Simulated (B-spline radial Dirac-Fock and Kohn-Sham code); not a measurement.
**Elastic scattering of 11.5 keV electrons by atomic flerovium**

The computed values come from a radial atomic solver: relativistic (Dirac) partial waves in the static field of the Dirac-Fock atom with Furness-McCarthy exchange, without polarisation or absorption potentials.

Input of the calculation (task.json; shells as n, l, electrons):

```json
{"items": [{
  "Z": 114,
  "q": 0,
  "cfg": [[1, 0, 2], [2, 0, 2], [2, 1, 6], [3, 0, 2], [3, 1, 6], [3, 2, 10], [4, 0, 2], [4, 1, 6], [4, 2, 10], [4, 3, 14], [5, 0, 2], [5, 1, 6], [5, 2, 10], [5, 3, 14], [6, 0, 2], [6, 1, 6], [6, 2, 10], [7, 0, 2], [7, 1, 2]],
  "A": 290,
  "rrms": 6.1036,
  "do": "elastic",
  "energies": [[11500.0, 0]],
  "theta": [0, 10, 20, 30, 40, 50, 60, 70, 80, 90, 100, 110, 120, 130, 140, 150, 160, 170, 180]
}]}
```

Run with: `python xray2_run.py task.json out`

| θ (°) | dσ/dΩ (Å²/sr) | Sherman function |
| --- | --- | --- |
| 0 | 145 | 0.000 |
| 10 | 1.04 | -0.001 |
| 20 | 0.147 | -0.011 |
| 30 | 0.0454 | 0.034 |
| 40 | 0.0195 | 0.076 |
| 50 | 0.0104 | -0.032 |
| 60 | 0.00701 | -0.201 |
| 70 | 0.00570 | -0.190 |
| 80 | 0.00478 | 0.002 |
| 90 | 0.00365 | 0.261 |
| 100 | 0.00237 | 0.509 |
| 110 | 0.00136 | 0.563 |
| 120 | 0.00104 | -0.066 |
| 130 | 0.00161 | -0.569 |
| 140 | 0.00298 | -0.496 |
| 150 | 0.00483 | -0.337 |
| 160 | 0.00667 | -0.204 |
| 170 | 0.00801 | -0.096 |
| 180 | 0.00850 | 0.000 |

The total elastic cross section is 1.12 Å², the first transport cross section 0.0576 Å² and the second, weighted with (3/2) sin²θ, 0.0858 Å². The mean deflection is ⟨1 − cos θ⟩ = 0.0512, and 1.5 % of the collisions scatter beyond 90°.

On this grid of angles the cross section has a minimum near 120°.
